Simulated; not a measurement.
Values are calculated unless marked as measured or tabulated.
Cu II, 28 electrons, occupied as [Ar] 3d10. Code: a radial shooting solver on a logarithmic mesh with Libxc functionals. Model: scalar-relativistic Kohn-Sham, Wu-Cohen GGA, spin-polarised, spherical densities, point nucleus.

Local quantities along the radius. ELF = 1/(1 + alpha^2) is the electron localisation function; alpha = (tau - tau_W)/tau_unif compares the Pauli kinetic energy density with that of the uniform gas (summed over spins); 4 pi r^2 rho is in e/bohr; -r V(r) is the screened charge that the Kohn-Sham potential of spin up presents (atomic units); r v_xc is r times the local exchange-correlation potential of spin up (hartree bohr). tau is taken from the large components.

| r (bohr) | ELF | alpha | 4 pi r^2 rho | -r V(r) | r v_xc |
|---|---|---|---|---|---|
| 0.003882 | 1.000 | 0.01878 | 2.807 | 28.60 | -0.1261 |
| 0.005095 | 1.000 | 0.02038 | 4.451 | 28.46 | -0.1518 |
| 0.006688 | 0.999 | 0.02292 | 6.907 | 28.28 | -0.1837 |
| 0.008778 | 0.999 | 0.02693 | 10.41 | 28.04 | -0.2224 |
| 0.01152 | 0.999 | 0.03347 | 15.12 | 27.73 | -0.2681 |
| 0.015 | 0.998 | 0.04425 | 20.73 | 27.35 | -0.3182 |
| 0.01969 | 0.996 | 0.06452 | 26.96 | 26.84 | -0.3735 |
| 0.02585 | 0.989 | 0.1055 | 32.35 | 26.21 | -0.4283 |
| 0.03393 | 0.963 | 0.1973 | 35.18 | 25.42 | -0.4764 |
| 0.04453 | 0.849 | 0.4216 | 34.25 | 24.46 | -0.5119 |
| 0.05845 | 0.535 | 0.9318 | 30.58 | 23.31 | -0.5347 |
| 0.07612 | 0.298 | 1.534 | 28.03 | 21.98 | -0.5541 |
| 0.09991 | 0.362 | 1.327 | 30.43 | 20.41 | -0.6125 |
| 0.1311 | 0.647 | 0.7389 | 37.02 | 18.67 | -0.7508 |
| 0.1721 | 0.804 | 0.4940 | 40.08 | 16.71 | -0.8508 |
| 0.2259 | 0.740 | 0.5931 | 33.25 | 14.60 | -0.8632 |
| 0.2942 | 0.354 | 1.351 | 22.20 | 12.45 | -0.8111 |
| 0.3862 | 0.222 | 1.871 | 17.74 | 10.15 | -0.7907 |
| 0.5069 | 0.574 | 0.8606 | 21.21 | 7.979 | -0.9954 |
| 0.6653 | 0.764 | 0.5551 | 22.03 | 5.886 | -1.117 |
| 0.8733 | 0.721 | 0.6216 | 15.94 | 4.163 | -1.093 |
| 1.137 | 0.518 | 0.9644 | 8.583 | 3.002 | -0.9778 |
| 1.493 | 0.252 | 1.723 | 3.713 | 2.266 | -0.8267 |
| 1.959 | 0.105 | 2.922 | 1.441 | 1.834 | -0.6738 |
| 2.572 | 0.039 | 4.995 | 0.4823 | 1.528 | -0.4813 |
| 3.375 | 0.010 | 10.18 | 0.1231 | 1.403 | -0.3930 |
| 4.395 | 0.001 | 27.01 | 0.02177 | 1.316 | -0.3149 |
| 5.769 | 0.000 | 112.6 | 0.001948 | 1.167 | -0.1674 |

On this mesh the ELF has minima near r = 0.087, 0.34 bohr, which separate the shells, and maxima near 0.20 (0.80), 0.67 (0.76).

Self-consistent cycle (total energy in hartree, residual of the potential): 1: -1649.769184, 5e+00; 2: -1653.252535, 2e+00; 3: -1653.951799, 9e-01; 4: -1653.618126, 1e+00; 5: -1654.014322, 6e-01; 6: -1654.104343, 5e-02; 7: -1654.104032, 6e-02; 8: -1654.104996, 3e-03; 9: -1654.104997, 3e-03; 10: -1654.105000, 3e-04; 11: -1654.105000, 6e-05; 12: -1654.105000, 3e-05; 13: -1654.105000, 4e-08; 14: -1654.105000, 1e-08; 15: -1654.105000, 7e-09; 16: -1654.105000, 9e-09; 17: -1654.105000, 6e-10.

Run time: the run behind this needed 0.18 s of wall time on one thread (processor not recorded).
